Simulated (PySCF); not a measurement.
Constitutional and geometric isomers with formula C2H5NSi. Gas-phase values, no solvent. One relaxed conformer stands for each flexible species; it need not be the lowest. Strings in code marks are SMILES.

The numbers are results of M06-2X/def2-TZVP // B3LYP-D3(BJ)/def2-TZVP (PySCF), not measurements. Excitations are Tamm–Dancoff values on a coarser integration grid. The basis has no diffuse functions, so Rydberg states are missing or too high.

```tsv
species	S1 excitation (TDA) (eV)	HOMO (eV)
`[SiH3]NC#C`	5.44	…
`NC#C[SiH3]`	4.92	-7.82
`C#C[SiH2]N`	…	-9.05
`CN=C=[SiH2]`	3.51	-6.37
```

Q: Complete the blanks.

A: 
- `[SiH3]NC#C`, HOMO (eV): -7.73
- `C#C[SiH2]N`, S1 excitation (TDA) (eV): 5.67
